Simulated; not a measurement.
Values are calculated unless marked as measured or tabulated.
All-electron atom: Fm1.5+ in [Hg] 5f12 6p(up 3, down 2.5) 7s1 (fractional occupations, a model configuration). Code: a radial shooting solver on a logarithmic mesh with Libxc functionals. Model: scalar-relativistic Kohn-Sham, PBEsol, spin-polarised, spherical densities, point nucleus; open shells are filled with parallel spins first (spin-orbit coupling, left out, can overturn this in heavy ions).

Normalised radial functions P(r) = r R(r), r in bohr:

```
   r/bohr * 6s down, o 5f up, + 5f down (the largest magnitude, 1.09, reaches the edge; | marks zero, & curves that meet)
 0.001509                             &  *
 0.002062                             &  *
 0.002839                             &   *
 0.003879                             &   *
 0.005342                             &   *
 0.007298                             &  *
  0.01005                             & *
  0.01373                             &
  0.01876                          *  &
  0.02583                        *    &
  0.03529                        *    &
   0.0486                           * |&
  0.06639                             |  &*
  0.09143                             |    &  *
   0.1249                             |   *    &
   0.1706                       *     |            &
    0.235                   *         |            &
    0.321                             | *   &
   0.4421                     &       |              *
    0.604        &                    |     *
   0.8318   &        *                |
    1.136  *    &                     |
    1.552         *    &              |
    2.138                     &       |
    2.921                          &* |
    4.022                            &*
    5.495                             &
    7.567                             &
    10.34                             &
```

6s down: eigenvalue -72.333 eV, 5 radial nodes at r = 0.0131, 0.0550, 0.142, 0.310, 0.661 bohr, <r> = 1.25 bohr, 90 % of the charge inside 1.78 bohr. 5f up: eigenvalue -18.447 eV, 1 radial node at r = 0.370 bohr, <r> = 1.10 bohr, 90 % of the charge inside 1.77 bohr. 5f down: eigenvalue -17.066 eV, 1 radial node at r = 0.370 bohr, <r> = 1.10 bohr, 90 % of the charge inside 1.78 bohr.

Run time: the calculation behind this took 0.39 s of wall time on one thread (processor not recorded).
